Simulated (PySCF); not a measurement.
Magnetisability: SMILES N#CC(C#N)/C=C\C=O, C$_{6}$H$_{4}$N$_{2}$O

Molfile (atoms numbered from 1):
```
C6H4N2O
     RDKit          3D

 13 12  0  0  0  0  0  0  0  0999 V2000
   -2.7550    1.8135   -0.4019 N   0  0  0  0  0  0  0  0  0  0  0  0
   -1.9611    0.9945   -0.3759 C   0  0  0  0  0  0  0  0  0  0  0  0
   -0.9396   -0.0342   -0.3250 C   0  0  0  0  0  0  0  0  0  0  0  0
   -1.5867   -1.3213   -0.1368 C   0  0  0  0  0  0  0  0  0  0  0  0
   -2.0893   -2.3325    0.0242 N   0  0  0  0  0  0  0  0  0  0  0  0
    0.0034    0.2198    0.8216 C   0  0  0  0  0  0  0  0  0  0  0  0
    1.3355    0.1990    0.7273 C   0  0  0  0  0  0  0  0  0  0  0  0
    2.0971   -0.0388   -0.5039 C   0  0  0  0  0  0  0  0  0  0  0  0
    1.6377   -0.3003   -1.5887 O   0  0  0  0  0  0  0  0  0  0  0  0
   -0.3907   -0.0609   -1.2782 H   0  0  0  0  0  0  0  0  0  0  0  0
   -0.4733    0.4222    1.7729 H   0  0  0  0  0  0  0  0  0  0  0  0
    1.9285    0.3883    1.6106 H   0  0  0  0  0  0  0  0  0  0  0  0
    3.1891    0.0513   -0.3640 H   0  0  0  0  0  0  0  0  0  0  0  0
  1  2  3  0
  2  3  1  0
  3  4  1  0
  4  5  3  0
  3  6  1  0
  6  7  2  0
  7  8  1  0
  8  9  2  0
  3 10  1  0
  6 11  1  0
  7 12  1  0
  8 13  1  0
M  END
```

Level of theory: PySCF, GIAO PBE/pcSseg-1 magnetisability, rotational g tensor and spin-rotation constants, non-relativistic, gas phase. Geometry: GFN2-xTB.

(1) What are the magnetisability and the molar susceptibility?

(2) Split it along the inertial axes a, b, c into diamagnetic and paramagnetic parts about the centre of mass, with the quadrupole moment.

(3) And the rotational g tensor?

Results:

(1) Isotropic -904 × 10⁻³⁰ J/T², or -54.4 × 10⁻⁶ cm³/mol; principal values -1187, -882, -642 × 10⁻³⁰ J/T², anisotropy 473 × 10⁻³⁰ J/T² (root of half the summed squared differences of the principal values). The susceptibility is in cgs units.

(2) 
| axis | χ (10⁻⁶ cm³/mol) | diamagnetic (10⁻⁶ cm³/mol) | paramagnetic (10⁻⁶ cm³/mol) | summed x² of all electrons (Å²) | quadrupole Θ (D Å) |
| --- | --- | --- | --- | --- | --- |
| a | -53.2 | -586.7 | 533.5 | 204.0 | +0.35 |
| b | -70.3 | -1062.8 | 992.5 | 91.8 | -10.72 |
| c | -39.7 | -1254.9 | 1215.1 | 46.5 | +10.38 |

Anisotropies 2χaa − χbb − χcc = +3.5 and 2χbb − χaa − χcc = -47.7 × 10⁻⁶ cm³/mol. Θ is traceless in Buckingham's convention.

(3) 
```
axis  rotational constant (GHz)        g  nuclear part  electronic part
   a                     2.2975  -0.0501        0.5257          -0.5758
   b                     1.1743  -0.0126        0.5349          -0.5475
   c                     0.9651  -0.0299        0.5211          -0.5510
```
Asymmetric top; isotopes 12C, 1H, 14N, 16O; no vibrational averaging.

Run time: the PySCF run behind this (13 atoms in its input) took 40 s on one thread of Arm Neoverse V1, with a peak memory of 0.66 GiB. The host was shared with other jobs.
